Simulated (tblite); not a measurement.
C₅H₆ClF₂O (doublet state).
Z-matrix (Å and degrees, GFN2-xTB geometry), rows numbered from 1:
```
C 
O   1  1.3632
C   2  1.3772  1  116.97
C   3  1.4927  2  117.28  1   172.13
C   4  1.5079  3   60.92  2  -109.88
C   5  1.4994  3  119.82  4  -108.90
F   6  1.3391  5  113.67  3    51.08
F   6  1.3515  5  110.72  3   169.78
Cl  6  1.7977  5  111.21  3   -71.18
H   1  1.0702  2  113.41  3   173.90
H   1  1.0752  2  119.35  3    19.05
H   3  1.0884  2  114.39  1   -40.79
H   4  1.0780  3  119.25  5  -108.08
H   4  1.0791  3  116.32  5   107.45
H   5  1.0818  3  118.29  4   108.96
```

Computed values, GFN2-xTB/tblite, gas phase, harmonic and unscaled. Errors from tens to a few hundred cm⁻¹ against measured bands are possible. One conformer, not necessarily the lowest. Open shells enter through the occupations alone, without spin polarisation, and single modes of such species can be off by tens of per cent.

Harmonic wavenumbers (cm⁻¹): 39.2, 51.7, 113.3, 170.2, 244.2, 270.1, 282.9, 315.9, 368.6, 399.0, 459.9, 467.2, 476.7, 611.1, 675.6, 822.4, 841.8, 876.9, 955.9, 993.1, 1024.5, 1045.2, 1060.3, 1072.4, 1085.0, 1161.4, 1180.3, 1211.6, 1259.4, 1314.4, 1361.4, 1368.5, 1443.3, 2974.0, 3070.3, 3097.7, 3102.7, 3125.2, 3189.5.

A = 1891, B = 1265, C = 938.2 MHz; mass 155.008 u (most abundant isotopes); point group C1, symmetry number 1; spin multiplicity 2.

Problem. Zero-point energy?

Solution. Half the sum of the wavenumbers: 21791 cm⁻¹ = 260.68 kJ/mol.

Problem. Entropy at 350 K, 1 bar (ideal gas, RRHO, classical rotation)?

Solution. Translation 175.09, rotation 124.80, vibration 139.28, spin (R ln 2) 5.76: S = 444.9 J/(mol K).

Problem. And Cp and H(350 K) − H(0)?

Solution. Cp = 172.58 J/(mol K), of which vibrations give 139.32 (their classical limit is 39 R = 324.3); H(350 K) − H(0) = 36.79 kJ/mol without the zero-point energy, 25.15 from vibrations.

Problem. Which modes carry the vibrational entropy at 350 K?

Solution. 39.2 cm⁻¹: 23.50; 51.7 cm⁻¹: 21.21; 113.3 cm⁻¹: 14.74; 170.2 cm⁻¹: 11.45; 244.2 cm⁻¹: 8.62; 270.1 cm⁻¹: 7.86 J/(mol K); the other 33 give 51.90 together.

Problem. What must be added to the electronic energy to get the Gibbs energy at 350 K and 1 bar?

Solution. ZPE + [H(350 K) − H(0)] − T·S = 260.68 + 36.79 − 155.73 = 141.74 kJ/mol.

Problem. How do the functions run with temperature in this model?

Solution. 
```
 T (K)  S (J/(mol K))  Cp (J/(mol K))  H − H(0) (kJ/mol)  G − H(0) (kJ/mol)  ln q(vib)
    50          256.3            53.7               2.14             -10.67       0.70
   100          299.8            75.0               5.34             -24.64       1.89
298.15          418.8           154.2              28.31             -96.54       6.82
373.15          456.2           180.3              40.88            -129.37       8.68
   500          514.2           216.0              66.12            -190.99      11.75
   750          611.2           260.9             126.27            -332.10      17.45
  1000          690.2           287.8             195.11            -495.08      22.58
```

q(vib) and H(0) count from the zero-point level.

Problem. Blend soft modes into free rotors: weight 1/[1 + (100 cm⁻¹/ν̃)⁴] for the oscillator and the rest for a rotor with moment μB/(μ + B), μ = h/(8π²ν), B = 10⁻⁴⁴ kg m². What vibrational entropy results?

Solution. 125.94 J/(mol K) in place of 139.28, which changes −T·S at 350 K by +4.67 kJ/mol.

Hindered rotation and anharmonicity are outside this model. Other conformers, if any are populated, would add a mixing term that is left out. The structure is chiral; the term R ln 2 for an equal mix with its mirror image is left out.

Time and hardware: the GFN2-xTB harmonic vibrations run behind this (15 atoms in its input) needed 1.7 s (wall time) on one thread of AMD EPYC. The host was shared with other jobs, which can slow a run.
